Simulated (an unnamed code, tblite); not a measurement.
Cost and result up the ladder for tetramethylammonium hexafluorophosphate, `C[N+](C)(C)C.F[P-](F)(F)(F)(F)F` (24 atoms). Charge 0, multiplicity 1. Geometry: r2SCAN-D4/def2-SVP.

```xyz
24

C     2.503   -0.358   -0.963
N     1.116    0.000   -0.549
C     1.136    0.509    0.865
C     0.234   -1.212   -0.658
C     0.575    1.071   -1.447
H     2.875   -1.151   -0.302
H     2.487   -0.714   -2.001
H     3.143    0.530   -0.879
H     1.822    1.364    0.905
H     0.114    0.792    1.142
H     1.483   -0.300    1.520
H     0.327   -1.603   -1.680
H     0.571   -1.956    0.074
H    -0.801   -0.929   -0.435
H     0.565    0.690   -2.476
H     1.226    1.952   -1.374
H    -0.442    1.305   -1.106
F    -1.343   -0.762    1.818
P    -2.747   -0.003    1.363
F    -2.839   -1.048    0.096
F    -1.800    0.990    0.378
F    -3.605   -0.996    2.295
F    -4.064    0.769    0.845
F    -2.537    1.060    2.567
```

The unnamed code on 6 threads of Intel Xeon on a shared host; xTB runs through tblite. Times are rough, summed over both states, and most runs start from the orbitals of an earlier one. PBE0-D4/def2-TZVP serves as the yardstick here, not as an exact answer. The other state is a doublet.

The xTB rows come from tblite. B3LYP takes the VWN-RPA correlation. HOMO above LUMO, or a gap near zero within one spin, warns that the state may not be the lowest or that an electron is smeared out.

Raw xTB energies of ions are shifted by several eV.

| level | functions | wall time |
| --- | --- | --- |
| GFN2-xTB | 65 | – |
| GFN1-xTB | 77 | – |
| PBE-D4/def2-TZVP (with forces) | 450 | 58 s |
| B3LYP-D4/def2-TZVP | 450 | 2.7 min |
| PBE0-D4/def2-TZVP | 450 | 3.1 min |

Problem. Estimate what each level gives for the vertical IE (eV).

Solution. 
```csv
level,vertical IE (eV),difference from PBE0-D4/def2-TZVP (eV),remarks
GFN2-xTB,15.14,3.62,–
GFN1-xTB,16.20,4.67,–
PBE-D4/def2-TZVP (with forces),10.36,-1.16,gap within one spin near zero (+1 doublet)
B3LYP-D4/def2-TZVP,11.45,-0.08,–
PBE0-D4/def2-TZVP,11.52,0.00,–
```
